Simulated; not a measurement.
Consider the ligand exchange at the Si–C bond: `C[SiH2]C(F)Cl` + `FCS` → `C[SiH2]SCF` + `FCCl`.

Gas-phase electronic energies from the program, PBE0-D4/def2-TZVP geometries. CCSD(T)/CBS is the MP2 limit (def2-TZVPP, def2-QZVPP) plus CCSD(T) − MP2 in def2-TZVPP, frozen cores. This one scheme is used for every species. One conformer a species, not always the lowest.

| species | CCSD(T)/CBS(def2) energy (Eh) |
| --- | --- |
| `C[SiH2]C(F)Cl` | -928.36263 |
| `FCS` | -537.40796 |
| `C[SiH2]SCF` | -866.98777 |
| `FCCl` | -598.81139 |

(1) Work out ΔE.

Largest T1 diagnostic among the species: 0.011.

## Answers

(1) ΔE = (-866.98777) + (-598.81139) − (-928.36263) − (-537.40796) = -0.02857 Eh = -75.0 kJ/mol.

From PBE to PBE0 (25 % exact exchange), in def2-TZVPP and without D4, ΔE moves by −3.4 kJ/mol.

Wall-clock times of runs on species here: CCSD(T)/def2-TZVPP single point (4 runs), 2.4 s to 3.3 min each. They ran on 2 to 4 threads of Arm Neoverse V1 or Arm Neoverse V2. Shared hosts; development build.
